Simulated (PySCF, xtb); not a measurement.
Ga(H)(OH)2(PH3) (GaH6O2P), SMILES P.[OH][GaH][OH] (of its parts, which are bonded in the computed structure), neutral, multiplicity 1.

GFN2-xTB (xtb 6.7.1) at its own geometry gives an orbital gap of 5.19 eV and a dipole moment of 2.18 D.

Geometry optimised at PBE-D3(BJ)/def2-SVP. The structure was generated by enumeration; whether it is a known compound was not checked. One conformer was computed; it need not be the lowest.

Task: What does PBE/def2-TZVP run with PySCF give? (The exact figures need the calculation; the answer reports its results.)

Result: gap 5.31 eV (levels -6.34 and -1.03 eV), dipole 2.71 D.
